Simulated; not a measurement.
Reactions of C6H10, SMILES `C=CCCC=C`.

Gas-phase electronic energies from the program, PBE0-D4/def2-TZVP geometries. CCSD(T)/CBS adds triple-zeta CCSD(T) − MP2 to the extrapolated MP2 energy (def2 sets, frozen cores). This one scheme is used for every species. One conformer a species, not always the lowest.

**Question.** Order these by ΔE at CCSD(T)/CBS, lowest first. (An estimate is asked.)
A. `C=CCCC=C` + `CN[SiH2]Cl` → `C=CN(C)[SiH2]Cl` + `C=CCC`
B. `C=CCCC=C` + acetic acid → `C=CCOC(C)=O` + propene
C. `C=CCCC=C` + `C=CN[SiH3]` → `C=CCN([SiH3])C=C` + propene
D. `C=CCCC=C` + `OB(O)O` → `C=CCOB(O)O` + propene
E. `C=CCCC=C` + `CB(Cl)Cl` → `C=CCB(Cl)Cl` + `C=CCC`

**Answer.** A (-4.1 kJ/mol), E (+7.3 kJ/mol), C (+21.9 kJ/mol), B (+37.5 kJ/mol), D (+50.2 kJ/mol).

Largest T1 diagnostic: 0.015, for `CC(=O)O`.

Wall-clock times of runs on species here: PBE0-D4/def2-TZVP vibrational analysis (9 runs), 38 s to 3.2 min each. They ran on 2 to 4 threads of various AMD EPYC and Arm Neoverse processors (where recorded), plus one NVIDIA H100 GPU for 3 of the runs. Some shared hosts and GPUs; development build.
